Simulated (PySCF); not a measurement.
## Lr⁶²⁺: ionisation energy

Lr⁶²⁺ [Kr] 4d5 (6S) → Lr⁶³⁺ [Kr] 4d4 (5D), as a difference of total energies. Computed with PySCF 2.14 in an uncontracted even-tempered set (18 s from 9.8 bohr⁻², ratio 2.5; 14 p from 13 bohr⁻², ratio 2.5; 8 d from 13 bohr⁻², ratio 2.5; 4 f from 56 bohr⁻², ratio 2.7; 3 g from 84 bohr⁻², ratio 2.7), with scalar relativity by spin-free X2C-1e. The calculations carry no spin-orbit coupling.

```json
{"method": "UHF", "ionisation energy (eV)": "4224.8"}
{"method": "MN15", "ionisation energy (eV)": "4220.8"}
{"method": "M06", "ionisation energy (eV)": "4225.3"}
```

Spin-orbit coupling is strong in these open shells (close to jj coupling). The scalar numbers leave it out and a first-order estimate fails, so it can dominate the gap to the real levels.

Breit and QED terms and the two-electron picture change are absent.

For comparison: 4165 ± 15 eV (theoretical estimate listed by NIST; NIST Atomic Spectra Database, ionization energies).
